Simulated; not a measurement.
Geometry optimisation, UKS CAM-B3LYP-D4/cc-pVDZ.

Input:

```yaml
crystal:
  periodic: [false, false, false]
  atoms:
    - { symbol: O, position_ang: [-0.17855, 1.3511, -1.40856] }
    - { symbol: C, position_ang: [-0.5843, 0.39698, -0.74527] }
    - { symbol: Si, position_ang: [0.37513, -0.35963, 0.63382] }
    - { symbol: F, position_ang: [1.84522, 0.15898, 1.01062] }
    - { symbol: H, position_ang: [-1.57811, -0.03809, -0.94773] }
    - { symbol: H, position_ang: [0.49046, 0.57168, -0.79498] }
magnetization:
  spin_polarized: true
  initial_magnetization: 1
basis:
  gaussian: { orbitals: cc-pVDZ }
hamiltonian:
  xc: cam_b3lyp
  dispersion: d4
relax:
  f_tol: 0.02
  max_steps: 50
```

Run as:

```bash
$ dft run input.yaml --threads 2 --pin off --max-ram 3072MiB --backend cpu --events-out ev --progress --plain --runs-dir out
```

Problem. Where does it end, and by what steps?

Solution. The forces met the threshold. After 17 steps the energy has fallen by 4.476 eV; H6 moved furthest, 0.68 Å. Parted: C2–H6, Si3–H6.

| step | energy less start (eV) | largest force component (eV/Å) | accepted |
| --- | --- | --- | --- |
| 0 | 0.0000 | 6.106 | yes |
| 1 | -1.3126 | 1.875 | yes |
| 2 | -1.6617 | 1.014 | yes |
| 3 | -1.7577 | 0.851 | yes |
| 4 | -1.8401 | 0.992 | yes |
| 5 | -1.8958 | 0.652 | yes |
| 6 | -2.0040 | 1.336 | yes |
| 7 | -2.2597 | 2.022 | yes |
| 8 | -2.6137 | 8.647 | yes |
| 9 | -3.6651 | 1.949 | yes |
| 10 | -4.1174 | 1.268 | yes |
| 11 | -4.2443 | 2.849 | yes |
| 12 | -4.4582 | 0.371 | yes |
| 13 | -4.4665 | 0.251 | yes |
| 14 | -4.4747 | 0.150 | yes |
| 15 | -4.4762 | 0.070 | yes |
| 16 | -4.4764 | 0.023 | yes |
| 17 | -4.4764 | 0.015 | yes |

```xyz
6
Properties=species:S:1:pos:R:3
O 0.019 0.976 -1.378
C -0.660 0.198 -0.541
Si 0.167 -0.491 0.986
F 1.618 0.300 0.554
H -1.695 0.048 -0.877
H 0.922 1.051 -0.997
```

The run took 37 s on 2 threads of Arm Neoverse V2 (shared host), peak memory 0.18 GiB.
